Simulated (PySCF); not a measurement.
# MdH₃, singlet: data card

Level of theory: PBE0 in PySCF with Md Stuttgart RSC 1997 with ECP60, H def2-TZVP; scalar-relativistic core potentials, no spin–orbit coupling; density-fitted integrals.

The structure is a minimum.

```xyz
4
charge 0 multiplicity 1, angstrom
Md    0.0026    0.0058    0.0000
H     1.7064   -0.8695    0.0000
H    -1.5608    1.1746    0.0000
H    -0.8009   -1.7989    0.0000
```

| Property | Result |
| --- | --- |
| Point group | Cs |
| Bond lengths | Md–H 1.916 Å, Md–H 1.952 Å, Md–H 1.976 Å |
| Bond angles | H–Md–H 86.8°, H–Md–H 102.8°, H–Md–H 170.4° |
| Heat capacity Cp at 298.15 K | 50.4 J/(mol K) |
| Lowest empty level | -3.34 eV |
| Enthalpy at 298.15 K above 0 K | 11.76 kJ/mol |
| Entropy at 298.15 K and 1 bar | 259.6 J/(mol K) |
| Rotational symmetry number | 1 |
| Highest occupied level | -6.03 eV |
| Zero-point energy | 33.1 kJ/mol |
| Principal polarisabilities | 23.5, 56.1, 80.4 bohr³ |
| Rotational constants | 4.415, 2.206, 1.471 cm⁻¹ |
| Principal quadrupole moments (Buckingham, traceless) about the centre of mass | -10.29, -2.28, 12.58 D Å |
| Dipole moment | 3.90 D |

Harmonic modes (masses in u: Md 258.098, H 1.008):
```
symmetry  ω (cm⁻¹)  IR (km/mol)
      a'       434         16.5
     a''       466          286
      a'       626          183
      a'      1276          444
      a'      1357          528
      a'      1382          314
```

Charges (e):
```json
{"atom": "Md1", "Mulliken": "1.00", "Löwdin": "0.70", "polar tensor": "1.29", "Mayer order to Md1": "–"}
{"atom": "H2", "Mulliken": "-0.29", "Löwdin": "-0.19", "polar tensor": "-0.33", "Mayer order to Md1": "0.90"}
{"atom": "H3", "Mulliken": "-0.34", "Löwdin": "-0.22", "polar tensor": "-0.47", "Mayer order to Md1": "0.82"}
{"atom": "H4", "Mulliken": "-0.37", "Löwdin": "-0.28", "polar tensor": "-0.48", "Mayer order to Md1": "0.84"}
```

Mulliken populations on Md1 (electrons outside its core potential): s 4.62, p 12.07, d 10.52, f 12.79.

Outer orbital energies (eV). occupied: -8.16, -8.09, -7.66, -7.55, -7.50, -7.43, -6.80, -6.03; empty: -3.34, -1.07, 0.06, 0.07.

Formally Md is in oxidation state +3, with 12 electrons left for the f, d and s shells; the Mulliken f population is 12.79.

Stability towards spin polarisation was not tested. Other isomers or separated fragments may lie lower. With an element this heavy the missing spin–orbit coupling can shift these numbers.

The final relaxation and frequency run took 2.7 min on 2 threads of a shared Intel Xeon Platinum 8488C (Sapphire Rapids) host, with 105 basis functions and 17 gradients; the process peaked at 1.6 GiB.
